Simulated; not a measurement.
All-electron atom: the potassium ion K3+ in [Ne] 3s2 3p4. All-electron calculation, scalar-relativistic Kohn-Sham, PBE, spin-unpolarised, spherical densities, point nucleus. Program: a radial shooting solver on a logarithmic mesh with Libxc functionals.

Local quantities along the radius. ELF = 1/(1 + alpha^2) is the electron localisation function; alpha = (tau - tau_W)/tau_unif compares the Pauli kinetic energy density with that of the uniform gas. tau is taken from the large components.

```
   r/bohr * ELF (the largest magnitude, 1, reaches the edge; | marks zero)
 0.005348 |                                                      *
 0.006744 |                                                      *
 0.008573 |                                                      *
  0.01081 |                                                      *
  0.01374 |                                                      *
  0.01733 |                                                      *
  0.02186 |                                                      *
  0.02779 |                                                      *
  0.03505 |                                                      *
   0.0442 |                                                     *
  0.05618 |                                                    *
  0.07085 |                                               *
  0.08936 |                                 *
   0.1136 |                *
   0.1433 |             *
   0.1821 |                        *
   0.2297 |                                      *
   0.2896 |                                             *
   0.3682 |                                              *
   0.4643 |                                   *
   0.5856 |         *
   0.7444 |       *
   0.9388 |                                 *
    1.184 |                                              *
    1.505 |                                              *
    1.898 |                                     *
    2.413 |               *
    3.043 | *
    3.838 *
```

On this mesh the ELF has minima near r = 0.13, 0.66 bohr, which separate the shells, and maxima near 0.33 (0.86), 1.3 (0.87).

Run time: the calculation behind this took 0.07 s on one thread (processor not recorded).
